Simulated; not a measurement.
All-electron atom: Cl14+ in [He] 2s1. Method: scalar-relativistic Kohn-Sham, PBE, spin-polarised, spherical densities, finite nucleus; open shells are filled with parallel spins first; Fermi nuclear charge, rms radius 3.3654 fm; computed with a radial shooting solver on a logarithmic mesh with Libxc functionals.

Normalised radial functions P(r) = r R(r), r in bohr:

r         1s down
0.005793   0.7353
0.007019   0.8712
0.008505   1.0278
0.01031    1.2060
0.01249    1.4061
0.01525    1.6361
0.01848    1.8740
0.02239    2.1220
0.02713    2.3696
0.03287    2.6020
0.03983    2.7997
0.04826    2.9397
0.05848    2.9969
0.07085    2.9483
0.08585    2.7785
0.104      2.4862
0.126      2.0898
0.1527     1.6289
0.1851     1.1591
0.2242     0.7388
0.2717     0.4121
0.3318     0.1888
0.4021     0.0730
0.4872     0.0222
0.5903     0.0051
0.7153     0.0008
0.8667     0.0001
1.05       0.0000
1.272      0.0000

1s down: eigenvalue -3465.4 eV, 0 radial nodes, <r> = 0.0901 bohr, 90 % of the charge inside 0.161 bohr.

Cost: the calculation behind this took 0.05 s (wall time) on one thread (processor not recorded).
